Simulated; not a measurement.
Values are calculated unless marked as measured or tabulated.
All-electron atom: neutral phosphorus in [Ne] 3s2 3p(up 2.25, down 0.75) (fractional occupations, a model configuration).

Level of theory: non-relativistic Kohn-Sham, r2SCAN, spin-polarised, spherical densities, point nucleus; meta-GGA in the generalised Kohn-Sham scheme (a radial shooting solver on a logarithmic mesh with Libxc functionals).

Energy parts (Ry):
| part | energy |
|---|---|
| total | -682.36227 |
| kinetic | 681.43378 |
| electron-nucleus | -1624.23243 |
| Hartree | 306.59268 |
| exchange-correlation | -46.15631 |

Orbitals (lengths in bohr, moments of r in powers of bohr; r(90%) holds 90 % of the orbital's charge):
orbital  occ.  eigenvalue (Ry)  r(90%)      <r^4>   <1/r>
1s up       1        -153.6196   0.186  0.0005479   14.56
1s down     1        -153.6038   0.186  0.0005476   14.56
2s up       1        -13.04224   0.815     0.1894   2.820
2s down     1        -13.03226   0.815     0.1888   2.818
2p up       3         -9.33242   0.809     0.1911   2.707
2p down     3         -9.31337   0.809     0.1898   2.706
3s up       1         -1.11397    2.91      30.69  0.7095
3s down     1         -0.98608    2.95      32.53  0.7055
3p up    2.25         -0.46231    3.66      78.06  0.5778
3p down  0.75         -0.34429    3.85      98.51  0.5637

The highest occupied level is 3p down at -4.684 eV. Spin moment in Bohr magnetons: 1.5. Virial ratio -V/T = 2.00136.

The run behind this took 0.09 s on one thread (processor not recorded).
